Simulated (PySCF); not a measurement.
Adding and removing an electron: BAt

r²SCAN; basis B cc-pVDZ, At cc-pVDZ-PP with ECP60; scalar-relativistic core potentials; PySCF 2.14. Neutral (UKS): singlet (closed shell), Re = 2.257 Å, ωe = 532 cm⁻¹, De = 3.44 eV, HOMO -6.29 eV, LUMO -3.06 eV.

BAt⁺ (UKS): doublet (σ ↑), Re = 2.068 Å, ωe = 728 cm⁻¹. The energies at the minima are -287.34063 hartree for BAt and -287.01619 for BAt⁺.

(1) Work out the adiabatic ionisation energy, without and with harmonic zero-point energies (1 hartree = 27.2114 eV, 1 eV = 8065.5 cm⁻¹), and the change of the bond length.

These are scalar-relativistic numbers at best; spin–orbit coupling would shift them, the dissociation energy most. States were picked by a PBE0 search and need not be the measured ground states.

## Answers

(1) At r²SCAN: 0.32444 hartree = 8.828 eV between the minima; the zero-point term (728.0 − 532.0)/2 cm⁻¹ = +0.012 eV makes it 8.841 eV. Re changes by -18.9 pm against the neutral. Minus the HOMO energy is 6.29 eV, -2.54 eV from the value between the minima; self-interaction puts the Kohn–Sham level too high, less so with exact exchange. The electron leaves a σ orbital, and the shorter bond of the ion fits an antibonding orbital, or a change in how ionic the bond is.
